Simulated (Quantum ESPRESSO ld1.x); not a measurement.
Values are calculated unless marked as measured or tabulated.
Question: All-electron atom: the nobelium ion No2+ in [Rn] 5f13 7f1 (not the ground configuration). Level of theory: scalar-relativistic Kohn-Sham, LDA (Slater exchange, VWN5 correlation), spin-polarised, spherical densities, point nucleus; open shells are filled with parallel spins first (ld1.x of Quantum ESPRESSO 7.5). Some entries of the table are withheld. Estimate them.

orbital,occ.,eigenvalue (hartree),<1/r> (bohr^-1),<r> (bohr)
1s down,1,-5526.88,151.3,0.01158
1s up,1,-5526.88,151.3,0.01158
2s up,1,-1077.61,35.65,0.04859
2s down,1,-1077.61,35.65,0.04859
2p up,3,-855.423,27.62,0.04693
2p down,3,-855.423,27.62,0.04693
3s up,1,-281.325,12.95,0.1259
3s down,1,-281.319,12.95,0.1259
3p up,3,-221.161,10.74,0.1329
3p down,3,-221.155,10.74,0.1329
3d up,5,-177.719,9.831,0.1216
3d down,5,-177.714,9.831,0.1216
4s up,1,-76.4247,5.673,0.2699
4s down,1,-76.4204,5.673,0.2699
4p up,3,-56.8971,4.811,0.2962
4p down,3,-56.8931,4.811,0.2962
4d up,5,-40.3534,4.335,0.3058
4d down,5,-40.3491,4.335,0.3058
4f up,7,-23.8266,3.996,0.2946
4f down,7,-23.8206,3.996,0.2946
5s up,1,-18.4903,2.642,0.5442
5s down,1,-18.4733,2.643,0.5441
5p up,3,-12.1741,2.222,0.6207
5p down,3,-12.1534,2.223,0.6206
5d up,5,-6.44343,1.869,0.7148
5d down,5,-6.42065,1.870,0.7147
6s up,1,-3.36865,1.122,1.189
6s down,1,-3.35031,1.120,1.190
6p up,3,(1),0.8583,1.505
6p down,3,(2),0.8563,1.508
5f up,7,(3),1.319,1.006
5f down,6,(4),1.317,1.009
7f up,1,-0.16217,0.1354,(5)
7f down,0,-0.15274,0.1331,(6)

Answer: 
(1) 6p up eigenvalue (hartree): -1.90112
(2) 6p down eigenvalue (hartree): -1.88800
(3) 5f up eigenvalue (hartree): -1.24162
(4) 5f down eigenvalue (hartree): -1.22032
(5) 7f up <r> (bohr): 9.895
(6) 7f down <r> (bohr): 10.11

Run time: the calculation behind this needed 1 s of wall time on one thread (processor not recorded).
